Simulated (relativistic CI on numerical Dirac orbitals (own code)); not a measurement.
Inner-shell lines of Rb⁴⁺

Method of calculation: Dirac-Coulomb-Breit CI, KLI orbitals optimised for each configuration, QED by a radiative potential, unscaled Slater integrals (own radial code, finite nucleus).

Configurations in the expansion (outside the closed core [Ar]): 3d¹⁰4s²4p³, 3d⁹4s²4p⁴, 3d⁹4s²4p³4f, 3d⁹4s²4p³5p, 3d⁹4s4p⁵, 3d¹⁰4s4p⁴. Levels of other configurations are missing.

The table holds the strongest lines. The upper levels have an inner-shell vacancy. Auger decay, open to those above the ionisation limit, is not computed, and radiative decays to configurations outside the model are missing too. Absolute energies can be off by a few tenths of a per cent, and with unscaled integrals term splittings come out 10 to 25 % too wide, so close lines can change order. LS names give the leading component, which can be well under half, for lower levels too. Brackets number the levels in order of energy.

```
E (eV)                    Upper                  Lower   A (s⁻¹)  gA (s⁻¹)
101.06     3d⁹4s²4p⁴ ²D3/2 [34]  3d¹⁰4s²4p³ ²P°1/2 [4]  3.87e+10  1.55e+11
101.17     3d⁹4s²4p⁴ ²D5/2 [35]  3d¹⁰4s²4p³ ²P°3/2 [5]  2.93e+10  1.76e+11
101.75     3d⁹4s²4p⁴ ²P3/2 [38]  3d¹⁰4s²4p³ ²P°3/2 [5]  2.47e+10  9.87e+10
101.99     3d⁹4s²4p⁴ ²D5/2 [28]  3d¹⁰4s²4p³ ²D°3/2 [2]  2.65e+10  1.59e+11
102.19     3d⁹4s²4p⁴ ²F7/2 [30]  3d¹⁰4s²4p³ ²D°5/2 [3]  5.32e+10  4.25e+11
102.22     3d⁹4s4p⁵ ²F°7/2 [55]   3d¹⁰4s4p⁴ ²D5/2 [10]  2.78e+10  2.22e+11
102.47     3d⁹4s²4p⁴ ²D5/2 [32]  3d¹⁰4s²4p³ ²D°5/2 [3]  1.88e+10  1.13e+11
102.55     3d⁹4s²4p⁴ ²P3/2 [16]  3d¹⁰4s²4p³ ⁴S°3/2 [1]  2.20e+10  8.78e+10
102.62     3d⁹4s²4p⁴ ²D3/2 [31]  3d¹⁰4s²4p³ ²D°3/2 [2]  2.17e+10  8.70e+10
102.81     3d⁹4s²4p⁴ ⁴P5/2 [18]  3d¹⁰4s²4p³ ⁴S°3/2 [1]  3.90e+10  2.34e+11
103.74     3d⁹4s²4p⁴ ²D5/2 [40]  3d¹⁰4s²4p³ ²P°3/2 [5]  1.56e+10  9.38e+10
103.76     3d⁹4s²4p⁴ ⁴P1/2 [21]  3d¹⁰4s²4p³ ⁴S°3/2 [1]  3.68e+10  7.37e+10
105.69     3d⁹4s4p⁵ ⁴D°7/2 [42]    3d¹⁰4s4p⁴ ⁴P5/2 [6]  3.69e+10  2.96e+11
105.90     3d⁹4s4p⁵ ²D°5/2 [44]    3d¹⁰4s4p⁴ ⁴P5/2 [6]  1.25e+10  7.53e+10
107.76     3d⁹4s4p⁵ ⁴P°5/2 [52]    3d¹⁰4s4p⁴ ⁴P5/2 [6]  1.28e+10  7.70e+10
148.46  3d⁹4s²4p³4f ⁴F5/2 [381]  3d¹⁰4s²4p³ ²D°3/2 [2]  1.59e+10  9.54e+10
148.54  3d⁹4s²4p³4f ⁴P3/2 [279]  3d¹⁰4s²4p³ ⁴S°3/2 [1]  3.21e+10  1.28e+11
148.58  3d⁹4s²4p³4f ⁴D5/2 [283]  3d¹⁰4s²4p³ ⁴S°3/2 [1]  2.06e+10  1.23e+11
148.71  3d⁹4s²4p³4f ²F5/2 [398]  3d¹⁰4s²4p³ ²D°3/2 [2]  1.66e+10  9.96e+10
148.79  3d⁹4s²4p³4f ⁴D3/2 [419]  3d¹⁰4s²4p³ ²D°5/2 [3]  4.07e+10  1.63e+11
148.95  3d⁹4s²4p³4f ²G7/2 [427]  3d¹⁰4s²4p³ ²D°5/2 [3]  9.37e+09  7.50e+10
149.25  3d⁹4s²4p³4f ⁴P5/2 [306]  3d¹⁰4s²4p³ ⁴S°3/2 [1]  3.28e+10  1.97e+11
149.27  3d⁹4s²4p³4f ⁴D5/2 [444]  3d¹⁰4s²4p³ ²D°5/2 [3]  2.84e+10  1.71e+11
149.48  3d⁹4s²4p³4f ²F7/2 [455]  3d¹⁰4s²4p³ ²D°5/2 [3]  9.44e+09  7.55e+10
149.53  3d⁹4s²4p³4f ⁴P5/2 [310]  3d¹⁰4s²4p³ ⁴S°3/2 [1]  2.54e+10  1.52e+11
149.57  3d⁹4s²4p³4f ²F7/2 [459]  3d¹⁰4s²4p³ ²D°5/2 [3]  1.03e+10  8.26e+10
149.70  3d⁹4s²4p³4f ⁴G5/2 [322]  3d¹⁰4s²4p³ ⁴S°3/2 [1]  1.65e+10  9.91e+10
149.84  3d⁹4s²4p³4f ⁴P3/2 [324]  3d¹⁰4s²4p³ ⁴S°3/2 [1]  5.51e+10  2.21e+11
149.88  3d⁹4s²4p³4f ⁴P1/2 [327]  3d¹⁰4s²4p³ ⁴S°3/2 [1]  8.25e+10  1.65e+11
150.17  3d⁹4s²4p³4f ²D5/2 [488]  3d¹⁰4s²4p³ ²D°5/2 [3]  3.48e+10  2.09e+11
150.17  3d⁹4s²4p³4f ²F5/2 [476]  3d¹⁰4s²4p³ ²D°3/2 [2]  2.48e+10  1.49e+11
150.21  3d⁹4s²4p³4f ²P3/2 [493]  3d¹⁰4s²4p³ ²D°5/2 [3]  2.37e+10  9.49e+10
150.24  3d⁹4s²4p³4f ²D3/2 [480]  3d¹⁰4s²4p³ ²D°3/2 [2]  4.40e+10  1.76e+11
150.30  3d⁹4s²4p³4f ²D3/2 [495]  3d¹⁰4s²4p³ ²D°5/2 [3]  3.45e+10  1.38e+11
150.35  3d⁹4s²4p³4f ²G7/2 [498]  3d¹⁰4s²4p³ ²D°5/2 [3]  2.52e+10  2.02e+11
```

Time and hardware: the calculation behind this took 0.74 s of wall time on one thread (processor not recorded).
